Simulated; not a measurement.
Reaction (ligand exchange at the Si–S bond): `[SiH3][S][GaH][SiH3]` + `[CH3][In]([OH])[F]` → `[CH3][In]([F])[O][SiH3]` + `[SiH3][GaH][SH]`

Computed with an electronic-structure code on PBE0-D4/def2-TZVP structures; ΔE is electronic, products minus reactants. CBS: MP2 limit from def2 TZ/QZ plus the TZ coupled-cluster correction, frozen cores. DFT in def2-TZVPP. Elements past krypton have def2 core potentials. For Ga, In outer-core shells are correlated without core-valence functions, which leaves a few kJ/mol of doubt a bond. Scalar relativity is left out up to krypton. Each species was taken in one conformer, which may not be the lowest.

```csv
level,ΔE (kcal/mol)
r2SCAN0,-11.0
CAM-B3LYP,-13.6
CCSD(T)/def2-SVP,-13.4
MP2/CBS(def2),-10.2
```

(1) What does CCSD(T)/CBS give? (Best estimate.)

Largest T1 diagnostic among the species: 0.016.

## Answers

(1) Computed: -11.1 kcal/mol. The listed levels differ from it by 0.1, -2.5, -2.3, 0.9 kcal/mol.

From PBE to PBE0 (25 % exact exchange), in def2-TZVPP and without D4, ΔE moves by −1.4 kcal/mol. The D4 term adds +1.1 kcal/mol with B3LYP and +0.5 kcal/mol with PBE0; it sums over pairs of atoms, weighted by their polarisabilities, and B3LYP, whose exchange is more repulsive, gets the larger term. At CCSD(T), def2-SVP lies −2.4 kcal/mol from the extrapolated value and def2-TZVPP −0.9 kcal/mol.

B3LYP here is the variant with VWN-RPA as its local correlation; programs differ in this.

CCSD(T)/CBS has its own doubt, a few kJ/mol and more with outer-core shells, so smaller differences from it don't rank the levels.

Wall times of runs on species here (8 to 11 atoms): PBE0-D4/def2-TZVPP single point (4 runs), 3.1 to 9.5 s each on 2 to 4 threads; PBE0-D4/def2-TZVP vibrational analysis (4 runs), 2.3 to 3.1 min each on 2 to 4 threads, plus one NVIDIA H100 GPU for one of the runs. They ran on Arm Neoverse V2 or Intel Xeon Platinum 8259CL (where recorded). Some hosts and some GPUs were shared, and the program was a development build.
